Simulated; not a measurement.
Initial-state core-level shifts of the seaborgium ion Sg+ when its valence configuration changes from [Rn] 5f14 6d3 7s2. All-electron calculation, Dirac Kohn-Sham, PBE, spin-unpolarised, spherical densities, point nucleus; open shells are shared between the two j in proportion to 2j + 1. Program: a radial shooting solver on a logarithmic mesh with Libxc functionals. Shifts are changes of the shell-averaged eigenvalues in eV (positive: less bound).

valence                    2p       3p       4s       5d
5f14 6d4 7s1           +1.579   +1.563   +1.555   +1.575
5f14 6d4 7p1           -0.213   -0.230   -0.241   -0.215
5f14 6d5               +3.002   +2.974   +2.960   +3.003
5f13.5 6d3 7s2 7p0.5   -5.497   -5.775   -5.712   -5.218
5f14 6d3 7s1 7p1       -1.844   -1.843   -1.846   -1.838
5f13 6d3 7s2 7p1      -11.129  -11.697  -11.561  -10.525
5f14 6d1 7s2 7p2       -7.326   -7.268   -7.249   -7.258
5f14 6d3.5 7s1.5       +0.809   +0.800   +0.796   +0.805
5f13 6d4 7s2           -7.391   -7.983   -7.857   -6.825

Cost: 10 timed runs behind this took 0.25 to 0.27 s of wall time each (median 0.27 s), on one thread (processor not recorded).
